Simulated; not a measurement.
Results of a calculation; reference values are marked as such.
Db I, 105 electrons, occupied as [Rn] 5f14 6d0.5 7s2 7p2.5 (fractional occupations, a model configuration).

Level of theory: Dirac Kohn-Sham, PBE, spin-unpolarised, spherical densities, point nucleus; open shells are shared between the two j in proportion to 2j + 1 (a radial shooting solver on a logarithmic mesh with Libxc functionals).

Energy parts (hartree):
part                        energy
total                  -39792.7134
kinetic                 53907.5989
electron-nucleus      -107535.9745
Hartree                 14453.8450
exchange-correlation     -618.1827

Orbitals (lengths in bohr, moments of r in powers of bohr):
| orbital | occ. | eigenvalue (hartree) | <r> |
|---|---|---|---|
| 1s1/2 | 2 | -5946.861 | 0.01100 |
| 2s1/2 | 2 | -1171.895 | 0.04529 |
| 2p1/2 | 2 | -1133.363 | 0.03589 |
| 2p3/2 | 4 | -854.3072 | 0.04810 |
| 3s1/2 | 2 | -307.9729 | 0.1191 |
| 3p1/2 | 2 | -290.7345 | 0.1111 |
| 3p3/2 | 4 | -224.2342 | 0.1328 |
| 3d3/2 | 4 | -198.9701 | 0.1136 |
| 3d5/2 | 6 | -186.7769 | 0.1197 |
| 4s1/2 | 2 | -84.63060 | 0.2564 |
| 4p1/2 | 2 | -76.62972 | 0.2530 |
| 4p3/2 | 4 | -58.18563 | 0.2937 |
| 4d3/2 | 4 | -46.14740 | 0.2862 |
| 4d5/2 | 6 | -42.99177 | 0.2974 |
| 4f5/2 | 6 | -27.13777 | 0.2782 |
| 4f7/2 | 8 | -26.23667 | 0.2835 |
| 5s1/2 | 2 | -20.49186 | 0.5151 |
| 5p1/2 | 2 | -17.11287 | 0.5283 |
| 5p3/2 | 4 | -12.13019 | 0.6121 |
| 5d3/2 | 4 | -7.33391 | 0.6601 |
| 5d5/2 | 6 | -6.61114 | 0.6874 |
| 5f5/2 | 6 | -1.19841 | 0.8849 |
| 5f7/2 | 8 | -1.07562 | 0.9103 |
| 6s1/2 | 2 | -3.36237 | 1.108 |
| 6p1/2 | 2 | -2.29314 | 1.213 |
| 6p3/2 | 4 | -1.44051 | 1.467 |
| 6d3/2 | 0.2 | -0.33247 | 2.110 |
| 6d5/2 | 0.3 | -0.27678 | 2.261 |
| 7s1/2 | 2 | -0.37566 | 2.853 |
| 7p1/2 | 0.833333 | -0.17957 | 3.549 |
| 7p3/2 | 1.66667 | -0.10449 | 4.437 |

The highest occupied level is 7p3/2 at -2.843 eV. Summed over all electrons, <r^2> = 111.1 bohr^2, which gives a Langevin (diamagnetic) susceptibility term of -88 x 10^-6 cm^3/mol. The density falls to 0.001 e/bohr^3 at r = 5.47 bohr.

Run time: the calculation behind this took 0.2 s of wall time on one thread (processor not recorded).
